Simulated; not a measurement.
One change: `S[CH2][GeH2][Cl]` becomes `C[CH2][GeH2][Cl]`.

PBE0-D4/def2-TZVP geometries, multiplicity 1. Each molecule was computed in one conformer, which needn't be the lowest.

Scalar relativity is left out up to krypton.

```json
{"property": "size of the dipole moment (PBE/def2-TZVPP) / D", "`S[CH2][GeH2][Cl]`": "2.05"}
{"property": "HOMO–LUMO gap (ωB97M-V/def2-TZVPP) / eV", "`S[CH2][GeH2][Cl]`": "10.84"}
{"property": "HOMO energy (ωB97M-V/def2-TZVPP) / eV", "`S[CH2][GeH2][Cl]`": "-9.14"}
{"property": "size of the dipole moment (ωB97M-V/def2-TZVPP) / D", "`S[CH2][GeH2][Cl]`": "2.17"}
{"property": "HOMO–LUMO gap (PBE/def2-TZVPP) / eV", "`S[CH2][GeH2][Cl]`": "4.62"}
{"property": "LUMO energy (B3LYP/def2-TZVPP) / eV", "`S[CH2][GeH2][Cl]`": "-0.44"}
```

(1) Give the same properties after the change, and the shifts. (Estimate.)

Answers

(1) Computed: 
```
                                          property  `C[CH2][GeH2][Cl]`  shift
    size of the dipole moment (PBE/def2-TZVPP) / D                2.42   0.37
           HOMO–LUMO gap (ωB97M-V/def2-TZVPP) / eV               12.49   1.65
             HOMO energy (ωB97M-V/def2-TZVPP) / eV              -10.46  -1.32
size of the dipole moment (ωB97M-V/def2-TZVPP) / D                2.50   0.33
               HOMO–LUMO gap (PBE/def2-TZVPP) / eV                6.19   1.57
               LUMO energy (B3LYP/def2-TZVPP) / eV               -0.12   0.32
```

With PBE0 the HOMO falls by 1.32 eV and the LUMO rises by 0.33 eV, so the gap widens by about 1.65 eV. PBE moves the HOMO by -1.25 eV and ωB97M-V by -1.32 eV. The zero-point energy changes by 74.9 kJ/mol with +6 modes. Dipoles are sizes alone; their direction can turn.

B3LYP here is the variant with VWN-RPA as its local correlation; programs differ in this.

Positive LUMOs are unbound, so they and the gaps depend on the basis.

Wall-clock times of runs on species here (9 to 11 atoms): PBE0-D4/def2-TZVPP single point (2 runs), 2.9 to 3.2 s each; B97M-V/def2-TZVPP single point (2 runs), 6 to 8.5 s each; wB97M-V/def2-TZVPP single point (2 runs), 10 to 11 s each; PBE0-D4/def2-TZVP relaxation (2 runs), 18 to 21 s each; PBE0-D4/def2-TZVP vibrational analysis (2 runs), 79 s to 2.3 min each. They ran on 4 threads of Intel Xeon Platinum 8259CL (where recorded). Some hosts were shared, and the program was a development build.
